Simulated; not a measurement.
The numbers below are computed, except where a source is named.
Species: Ru I. Configuration: [Kr] 4d7 5s1.

Code: a radial shooting solver on a logarithmic mesh with Libxc functionals. Model: scalar-relativistic Kohn-Sham, r2SCAN, spin-polarised, spherical densities, finite nucleus; open shells are filled with parallel spins first (spin-orbit coupling, left out, can overturn this in heavy ions); meta-GGA in the generalised Kohn-Sham scheme; Fermi nuclear charge, rms radius 4.4809 fm.

Energy parts (Ry):
| part | energy |
|---|---|
| total | -9062.78741 |
| kinetic | 9371.89400 |
| electron-nucleus | -21862.50696 |
| Hartree | 3695.71021 |
| exchange-correlation | -267.88466 |

Orbitals (lengths in bohr, moments of r in powers of bohr; <r^-3> diverges for s and p1/2; r(90%) holds 90 % of the orbital's charge):
| orbital | occ. | eigenvalue (Ry) | <1/r> | r(90%) | <r^2> | <r^-3> |
|---|---|---|---|---|---|---|
| 1s up | 1 | -1615.710 | 45.87 | 0.0599 | 0.001510 | - |
| 1s down | 1 | -1615.710 | 45.87 | 0.0599 | 0.001510 | - |
| 2s up | 1 | -233.2567 | 10.38 | 0.225 | 0.02499 | - |
| 2s down | 1 | -233.2152 | 10.38 | 0.225 | 0.02499 | - |
| 2p up | 3 | -208.7045 | 10.05 | 0.207 | 0.01970 | 3000 |
| 2p down | 3 | -208.6740 | 10.06 | 0.207 | 0.01969 | 3001 |
| 3s up | 1 | -41.46995 | 3.607 | 0.592 | 0.1847 | - |
| 3s down | 1 | -41.45761 | 3.605 | 0.592 | 0.1847 | - |
| 3p up | 3 | -33.33159 | 3.428 | 0.606 | 0.1882 | 516.7 |
| 3p down | 3 | -33.31488 | 3.427 | 0.606 | 0.1882 | 516.1 |
| 3d up | 5 | -20.27816 | 3.193 | 0.611 | 0.1767 | 69.27 |
| 3d down | 5 | -20.24507 | 3.193 | 0.610 | 0.1766 | 69.22 |
| 4s up | 1 | -5.83330 | 1.332 | 1.49 | 1.191 | - |
| 4s down | 1 | -5.65704 | 1.339 | 1.48 | 1.180 | - |
| 4p up | 3 | -3.58228 | 1.187 | 1.68 | 1.477 | 76.42 |
| 4p down | 3 | -3.39050 | 1.195 | 1.67 | 1.460 | 77.80 |
| 4d up | 5 | -0.46173 | 0.8147 | 2.75 | 3.512 | 5.302 |
| 4d down | 2 | -0.25411 | 0.8055 | 2.88 | 3.821 | 5.260 |
| 5s up | 1 | -0.36962 | 0.3940 | 4.87 | 12.12 | - |
| 5s down | 0 | -0.20260 | 0.3519 | 5.64 | 15.64 | - |

The highest occupied level is 4d down at -3.457 eV. The electron density at the nucleus is 1.124e+05 e/bohr^3 (large components only). Spin moment in Bohr magnetons: 4. The spin density at the nucleus is 11.84 e/bohr^3 (1s 0.13, 2s -1.06, 3s 1.03, 4s -2.57, 5s 14.32). The density falls to 0.001 e/bohr^3 at r = 4.46 bohr. For comparison, the ionisation energy in NIST's Atomic Spectra Database is 7.361 eV (measured). In exact Kohn-Sham theory the highest level is minus the ionisation energy, but local and semilocal functionals leave it too shallow, through self-interaction and a potential that decays too fast; potentials with the right tail come closer.

The calculation behind this took 0.41 s on one thread (processor not recorded).
